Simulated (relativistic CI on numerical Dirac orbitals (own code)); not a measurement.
**Ts LXXVI: q coefficients and field-shift factors**

Calculated at this level of theory: Dirac-Coulomb-Breit CI, orbitals from a KLI potential per configuration, derivatives by finite differences, unscaled Slater integrals, QED left out (own radial code, finite nucleus).

Configurations in the expansion (outside the closed core [Ar] 3d10): 4s²4p⁶4d⁶, 4s²4p⁶4d⁵4f, 4s²4p⁴4d⁸, 4s4p⁶4d⁷, 4s²4p⁶4d⁵5s, 4p⁶4d⁸, 4s²4p⁶4d⁴5s², 4s4p⁶4d⁶5s. Levels of other configurations are missing.

With x = (α/α₀)² − 1 an excitation energy changes as ω = ω₀ + qx; K = 2q/ω₀ is the relative enhancement. Terms are leading LS components, so labels can repeat. The field-shift factor is F = δν/δ⟨r²⟩ for the transition from the lowest level.

Lowest level 4s²4p⁶4d⁶ ³F4.

```
        Level  ω₀ (cm⁻¹)   q (cm⁻¹)      K  F (GHz/fm²)
4s²4p⁶4d⁶ ³P2      48469       6903  0.285        -8.14
4s²4p⁶4d⁶ ³P0     173057      18510  0.214         15.5
4s²4p⁶4d⁶ ⁵D3    1511179  1.644e+06   2.18          693
4s²4p⁶4d⁶ ⁵D4    1512965  1.637e+06   2.16          697
4s²4p⁶4d⁶ ⁵D1    1540060  1.647e+06   2.14          697
4s²4p⁶4d⁶ ³G5    1565552  1.632e+06   2.09          701
4s²4p⁶4d⁶ ³H6    1568685  1.627e+06   2.07          707
4s²4p⁶4d⁶ ³F2    1605996  1.642e+06   2.05          688
4s²4p⁶4d⁶ ³D3    1618403   1.64e+06   2.03          701
4s²4p⁶4d⁶ ³P0    1664421  1.641e+06   1.97          701
4s²4p⁶4d⁶ ³P1    1706302  1.651e+06   1.94          704
4s²4p⁶4d⁶ ¹G4    1708170  1.642e+06   1.92          712
4s²4p⁶4d⁶ ³F3    1713529  1.643e+06   1.92          708
```

At this charge energies of transitions that change n are usually good to better than 1 %, and those within a shell (Δn = 0) to a few per cent.
